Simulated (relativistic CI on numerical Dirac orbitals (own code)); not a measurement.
## Th62+: q coefficients and field-shift factors

Computed by Dirac-Coulomb-Breit CI, KLI orbitals optimised for each configuration, derivatives by finite differences, unscaled Slater integrals, QED left out (own radial code, finite nucleus).

Configuration list (outside the closed core [Ne] 3s2): 3p⁶3d¹⁰, 3p⁶3d⁹4s, 3p⁶3d⁹4p, 3p⁶3d⁹4d, 3p⁵3d¹⁰4s, 3p⁶3d⁹4f, 3p⁵3d¹⁰4p, 3p⁶3d⁸4s². Levels of other configurations are missing.

With x = (α/α₀)² − 1 an excitation energy changes as ω = ω₀ + qx; K = 2q/ω₀ is the relative enhancement. Terms are leading LS components, so labels can repeat. The field-shift factor is F = δν/δ⟨r²⟩ for the transition from the lowest level.

Lowest level 3p⁶3d¹⁰ ¹S0.

```csv
Level,ω₀ (cm⁻¹),q (cm⁻¹),K,F (GHz/fm²)
3p⁶3d⁹4s ³D3,20606605,-4.555e+06,-0.442,12800
3p⁶3d⁹4s ¹D2,20627721,-4.549e+06,-0.441,12800
3p⁶3d⁹4p ³P°2,21749622,-4.249e+06,-0.391,1880
3p⁶3d⁹4p ³F°3,21761042,-4.251e+06,-0.391,1870
3p⁶3d⁹4s ³D1,21978284,-3.148e+06,-0.286,12900
3p⁶3d⁹4s ³D2,21990616,-3.148e+06,-0.286,12900
3p⁶3d⁹4p ³F°2,23119394,-2.849e+06,-0.246,1960
3p⁶3d⁹4p ³D°1,23158421,-2.836e+06,-0.245,1960
3p⁶3d⁹4p ³F°4,24096031,-1.049e+06,-0.0871,567
3p⁶3d⁹4p ¹D°2,24113283,-1.054e+06,-0.0874,607
3p⁶3d⁹4p ¹P°1,24125814,-1.053e+06,-0.0873,620
3p⁶3d⁹4p ³D°3,24150272,-1.045e+06,-0.0865,568
3p⁶3d⁹4p ³P°0,25434314,364700,0.0287,661
```

At this charge energies of transitions that change n are usually good to better than 1 %, and those within a shell (Δn = 0) to a few per cent.
